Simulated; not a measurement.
Gas-phase reaction R1 + R2 → P1, each structure at its B3LYP-D3(BJ)/def2-TZVP stationary point, reached from a drawn start (curvature not checked).
R1: C2H6O (SMILES COC), charge 0, multiplicity 1.
P1, C2H8O2 (SMILES COC.O) (charge 0, multiplicity 1):
```xyz
12

C      1.19522    -0.19204     0.72273
O     -0.01024     0.45361     0.35013
C     -1.16314    -0.26145     0.76022
H      1.26170    -1.19122     0.27775
H      1.26907    -0.28055     1.81253
H      2.01673     0.41871     0.35367
H     -1.18534    -1.26291     0.31591
H     -2.03053     0.30014     0.41906
H     -1.19650    -0.35405     1.85168
H     -0.03848     0.58138    -1.51875
O     -0.04455     0.45250    -2.48309
H     -0.07393     1.33588    -2.86185
```
R2, H2O (SMILES O) (charge 0, multiplicity 1, Z-matrix in Å and degrees):
```
O
H 1 0.9627
H 1 0.9627 2 105.24
```

P less R. No zero-point or thermal terms. One arrangement of each flexible species, with no search for the lowest. No counterpoise correction.

Cores are frozen in the correlated methods.

Codes used: unnamed code (Gaussian basis) for Hartree–Fock, density functionals and correlated methods. No computed number here is a measurement.

Total energies in hartree:

```tsv
structure	PBE/def2-TZVPPD	B3LYP/def2-TZVPPD	CCSD(T)/aug-cc-pVTZ
R1	-154.891660	-155.097394	-154.790265
P1	-231.283456	-231.574213	-231.142640
R2	-76.383563	-76.469448	-76.342293
```

Problem. Work out the reaction energy at each level in kcal/mol (1 hartree = 627.50947 kcal/mol), and say how far PBE/def2-TZVPPD lies from CCSD(T)/aug-cc-pVTZ.

Solution. 
- PBE/def2-TZVPPD: (-231.283456) − (-154.891660) − (-76.383563) = -0.008233 hartree = -5.17 kcal/mol
- B3LYP/def2-TZVPPD: (-231.574213) − (-155.097394) − (-76.469448) = -0.007371 hartree = -4.63 kcal/mol
- CCSD(T)/aug-cc-pVTZ: (-231.142640) − (-154.790265) − (-76.342293) = -0.010082 hartree = -6.33 kcal/mol
PBE/def2-TZVPPD less CCSD(T)/aug-cc-pVTZ: 1.16 kcal/mol. CCSD(T)/aug-cc-pVTZ is the level counted from, the highest shown, and no exact or measured value.

The program is a first-principles code.
